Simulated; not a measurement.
Reactions of Cl$_{2}$FGeH$_{3}$Si (`F[SiH](Cl)[GeH2][Cl]`).

Program: an electronic-structure code. Geometries: PBE0-D4/def2-TZVP. ΔE: electronic, gas phase. CCSD(T)/CBS adds triple-zeta CCSD(T) − MP2 to the extrapolated MP2 energy (def2 sets, frozen cores). This one scheme is used for every species. Functionals use def2-TZVPP. For Ge outer-core shells are correlated without core-valence functions, which leaves a few kJ/mol of doubt a bond. Scalar relativity is left out up to krypton. One conformer a species, not always the lowest.

| reaction | PBE0-D4 (kJ/mol) | CCSD(T)/CBS(def2) (kJ/mol) |
| --- | --- | --- |
| `F[SiH](Cl)[GeH2][Cl]` + `FCC[SiH3]` → `F[SiH](Cl)C[SiH3]` + `F[CH2][GeH2][Cl]` | -16 | -23 |
| `F[SiH](Cl)[GeH2][Cl]` + `N[SiH2]S[SiH2]N` → `F[SiH](Cl)[GeH3]` + `N[SiH2]S[SiH](N)Cl` | -46 | -47 |
| `F[SiH](Cl)[GeH2][Cl]` + `F[Si](F)(S)Cl` → `F[Si](F)(Cl)[S][GeH2][Cl]` + `F[SiH2]Cl` | -46 | -51 |
| `F[SiH](Cl)[GeH2][Cl]` + NH₃ → `N[SiH](F)Cl` + `[Cl][GeH3]` | -61 | -70 |
| `F[SiH](Cl)[GeH2][Cl]` + H₂ → `[Cl][GeH3]` + `F[SiH2]Cl` | -9 | -15 |

Largest T1 diagnostic: 0.012, for `F[SiH](Cl)[GeH3]`.

Wall times of runs on species here: PBE0-D4/def2-TZVP vibrational analysis (9 runs), 0.15 s to 4.3 min each. They ran on 2 to 4 threads of various AMD EPYC and Arm Neoverse processors (where recorded). Some shared hosts; development build.
